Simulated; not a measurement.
C₁₂H₁₄In₂⁻ (relaxed from a model of (H2In-mu-Ph)2, whose bonding it doesn't keep). The state is a doublet with charge -1. Geometry PBE-D4/def2-SVP, that of the neutral singlet; atoms count from 1.

```xyz
28

In    0.565    1.340   -1.127
H     2.252    1.768   -1.192
H    -0.607    1.384   -2.405
C    -0.273    1.464    0.939
C    -1.646    1.183    1.170
C    -2.243    1.431    2.414
C    -1.476    1.956    3.468
C    -0.116    2.237    3.274
C     0.477    1.996    2.021
In    0.889   -0.965    1.288
H    -0.354   -1.633    2.298
H     2.523   -0.542    1.721
C     0.659   -1.364   -0.896
C    -0.601   -1.761   -1.419
C    -0.736   -2.197   -2.745
C     0.387   -2.236   -3.589
C     1.643   -1.844   -3.104
C     1.776   -1.416   -1.770
H    -2.262    0.764    0.356
H    -3.311    1.210    2.567
H    -1.942    2.144    4.448
H     0.489    2.647    4.098
H     1.545    2.231    1.880
H    -1.494   -1.730   -0.773
H    -1.722   -2.505   -3.127
H     0.280   -2.571   -4.632
H     2.525   -1.872   -3.763
H     2.772   -1.120   -1.400
```

In the def2 sets In takes a core potential; there is no spin–orbit coupling. The highest occupied level of the charge -1 doublet lies above zero (up to 1.08 eV). By energy differences its removal costs 0.25 eV (vertical, to the charge 0 singlet, at PBE0-D4/def2-SVP); self-interaction error and the lack of diffuse functions both raise the level.

(1) Estimate the Mulliken populations from the PBE0/def2-SVP orbitals of the program.

(2) Where does the spin sit?

(3) And the Mayer bond orders between bonded heavy atoms (over 0.3)?

## Answers

(1) 
| atom | charge (e) | spin (α − β) |
| --- | --- | --- |
| In1 | 0.26 | 0.22 |
| H2 | -0.15 | -0.01 |
| H3 | -0.13 | -0.01 |
| C4 | -0.32 | 0.00 |
| C5 | -0.01 | 0.16 |
| C6 | -0.01 | -0.10 |
| C7 | -0.06 | 0.22 |
| C8 | -0.02 | -0.04 |
| C9 | -0.02 | 0.08 |
| In10 | 0.26 | 0.22 |
| H11 | -0.13 | -0.01 |
| H12 | -0.15 | -0.01 |
| C13 | -0.32 | 0.00 |
| C14 | -0.01 | 0.16 |
| C15 | -0.01 | -0.10 |
| C16 | -0.06 | 0.22 |
| C17 | -0.02 | -0.04 |
| C18 | -0.02 | 0.08 |
| H19 | 0.00 | -0.01 |
| H20 | -0.02 | 0.00 |
| H21 | -0.02 | -0.01 |
| H22 | -0.02 | 0.00 |
| H23 | 0.02 | -0.01 |
| H24 | 0.00 | -0.01 |
| H25 | -0.02 | 0.00 |
| H26 | -0.02 | -0.01 |
| H27 | -0.02 | 0.00 |
| H28 | 0.02 | -0.01 |
Mulliken values and Mayer orders depend strongly on the basis.

(2) Summed by element: In 0.44, H -0.09, C 0.65, of 1 unpaired in all. Largest on single atoms: C7 0.22, In1 0.22, C16 0.22.

(3) In1–C4 0.85 (2.23 Å); C4–C5 1.27 (1.42 Å); C4–C9 1.28 (1.42 Å); C5–C6 1.44 (1.40 Å); C6–C7 1.35 (1.41 Å); C7–C8 1.31 (1.40 Å); C8–C9 1.44 (1.41 Å); In10–C13 0.85 (2.23 Å); C13–C14 1.27 (1.42 Å); C13–C18 1.28 (1.42 Å); C14–C15 1.44 (1.40 Å); C15–C16 1.35 (1.41 Å); C16–C17 1.31 (1.40 Å); C17–C18 1.44 (1.41 Å).
